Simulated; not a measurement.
Consider the formal exchange of groups at a Ge–Si bond: `[SiH3][GeH2][SH]` + `ClCCl` → `[SH][GeH2][CH](Cl)Cl` + SiH₄.

Calculated with an electronic-structure code (gas phase, PBE0-D4/def2-TZVP geometries, no zero-point term in ΔE). CCSD(T)/CBS adds triple-zeta CCSD(T) − MP2 to the extrapolated MP2 energy (def2 sets, frozen cores). This one scheme is used for every species. Functionals use def2-TZVPP. B3LYP here is the variant with VWN-RPA as its local correlation; programs differ in this. For Ge outer-core shells are correlated without core-valence functions, which leaves a few kJ/mol of doubt a bond. Scalar relativity is left out up to krypton. Each species was taken in one conformer, which may not be the lowest.

`[SiH3][GeH2][SH]`:

Z-matrix (Å, degrees):
```
Si
Ge 1 2.379
H 1 1.487 2 109.2
H 1 1.485 2 109.7 3 119.8
H 1 1.485 2 109.7 3 -119.8
S 2 2.232 1 106.0 3 -179.5
H 2 1.541 1 111.9 3 -60.4
H 2 1.541 1 111.9 3 61.4
H 6 1.343 2 95.1 1 -179.7
```

`ClCCl`:

Cartesian coordinates in Å:
```
Cl 0.731 -0.561 -1.412
C 0.052 -0.041 0.129
Cl -1.329 1.036 -0.060
H -0.279 -0.924 0.667
H 0.824 0.491 0.676
```

`[SH][GeH2][CH](Cl)Cl`:

Z-matrix (Å, degrees):
```
Ge
C 1 1.987
S 1 2.205 2 109.3
H 1 1.537 2 106.9 3 -121.3
H 1 1.533 2 109.1 3 116.7
Cl 2 1.766 1 111.0 3 -63.1
Cl 2 1.775 1 109.3 3 60.7
H 2 1.088 1 111.3 3 177.9
H 3 1.344 1 93.5 2 -63.6
```

SiH₄:

Cartesian coordinates in Å:
```
Si 0.000 0.000 0.000
H -0.642 -0.211 -1.322
H 1.402 0.447 -0.197
H -0.011 -1.273 0.764
H -0.749 1.037 0.754
```

| level | ΔE (kcal/mol) | difference from CCSD(T)/CBS |
| --- | --- | --- |
| PBE-D4 | 9.6 | 2.5 |
| r2SCAN-D4 | 8.8 | 1.7 |
| PBE0-D4 | 9.8 | 2.7 |
| B3LYP-D4 | 8.1 | 1.0 |
| ωB97X-V | 7.9 | 0.8 |
| ωB97M-V | 7.3 | 0.2 |
| B2PLYP | 8.3 | 1.2 |
| PBE | 10.9 | 3.8 |
| r2SCAN | 9.1 | 2.0 |
| PBE0 | 11.0 | 3.9 |
| B3LYP | 10.3 | 3.2 |
| HF/def2-TZVPP | 10.0 | 2.9 |
| MP2/def2-TZVPP | 5.1 | -2.0 |
| SCS-MP2/def2-TZVPP | 5.6 | -1.5 |
| CCSD/def2-TZVPP | 7.6 | 0.5 |
| CCSD(T)/def2-TZVPP | 6.9 | -0.2 |
| HF/def2-QZVPP | 10.1 | 3.0 |
| MP2/def2-QZVPP | 5.3 | -1.8 |
| SCS-MP2/def2-QZVPP | 5.8 | -1.3 |
| HF/CBS(def2) | 10.1 | 3.0 |
| MP2/CBS(def2) | 5.3 | -1.8 |
| CCSD/CBS(def2) | 7.8 | 0.7 |
| CCSD(T)/CBS | 7.1 | 0 |

Largest T1 diagnostic among the species: 0.012.

The D4 term adds −2.2 kcal/mol with B3LYP and −1.2 kcal/mol with PBE0; it sums over pairs of atoms, weighted by their polarisabilities, and B3LYP, whose exchange is more repulsive, gets the larger term. In def2-TZVPP, CCSD(T) changes the Hartree–Fock value by −3.1 kcal/mol (the triples alone add −0.8 kcal/mol) and MP2 changes it by −4.8 kcal/mol.

CCSD(T)/CBS has its own doubt, a few kJ/mol and more with outer-core shells, so smaller differences from it don't rank the levels.

Wall times of runs on species here (5 to 9 atoms): PBE-D4/def2-TZVPP single point (4 runs), 0.6 to 3.7 s each; B3LYP-D4/def2-TZVPP single point (4 runs), 0.65 to 9 s each; r2SCAN-D4/def2-TZVPP single point (4 runs), 1.2 to 8 s each; PBE0-D4/def2-TZVP vibrational analysis (3 runs), 9 s to 2.8 min each; PBE0-D4/def2-TZVP relaxation (4 runs), 2 to 60 s each; CCSD(T)/def2-TZVPP single point (4 runs), 1 s to 5.6 min each. They ran on 2 to 4 threads of various Arm Neoverse and Intel Xeon processors (where recorded). Some hosts were shared, and the program was a development build.
